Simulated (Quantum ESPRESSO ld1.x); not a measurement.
The numbers below are computed, except where a source is named.
Np+, configuration [Rn] 5f5 6d1 (not the ground configuration). Code: ld1.x of Quantum ESPRESSO 7.5. Model: Dirac Kohn-Sham, PW86 exchange with PBE correlation, spin-unpolarised, spherical densities, point nucleus; open shells fill j = l - 1/2 first.

Unscreened Slater integrals over Kohn-Sham orbitals (cm^-1). Large and small components are both included. Empty in this configuration: 7s1/2.

integral,value
"F0(5f5/2,5f5/2)",135270
"F2(5f5/2,5f5/2)",64330
"F4(5f5/2,5f5/2)",41124
"F0(5f5/2,6d3/2)",78828
"F2(5f5/2,6d3/2)",26017
"G1(5f5/2,6d3/2)",19239
"G3(5f5/2,6d3/2)",13024
"F0(5f5/2,6p3/2)",113700
"F2(5f5/2,6p3/2)",50794
"G2(5f5/2,6p3/2)",36311
"G4(5f5/2,6p3/2)",26046
"F0(5f5/2,6p1/2)",125140
"G2(5f5/2,6p1/2)",46385
"F0(5f5/2,7s1/2)",63473
"G3(5f5/2,7s1/2)",5275.0
"F0(6d3/2,6d3/2)",63462
"F2(6d3/2,6d3/2)",32588
"F0(6d3/2,6p3/2)",76238
"F2(6d3/2,6p3/2)",34527
"G1(6d3/2,6p3/2)",37926
"G3(6d3/2,6p3/2)",23370
"F0(6d3/2,6p1/2)",78515
"G1(6d3/2,6p1/2)",28784
"F0(6d3/2,7s1/2)",55433
"G2(6d3/2,7s1/2)",22469
"F0(6p3/2,6p3/2)",103890
"F2(6p3/2,6p3/2)",56505
"F0(6p3/2,6p1/2)",110910
"G2(6p3/2,6p1/2)",56742
"F0(6p3/2,7s1/2)",61988
"G1(6p3/2,7s1/2)",7679.0
"F0(6p1/2,6p1/2)",120220
"F0(6p1/2,7s1/2)",63062
"G1(6p1/2,7s1/2)",4335.4
"F0(7s1/2,7s1/2)",50938

Timing: the run behind this needed 1.8 s on one thread (processor not recorded).
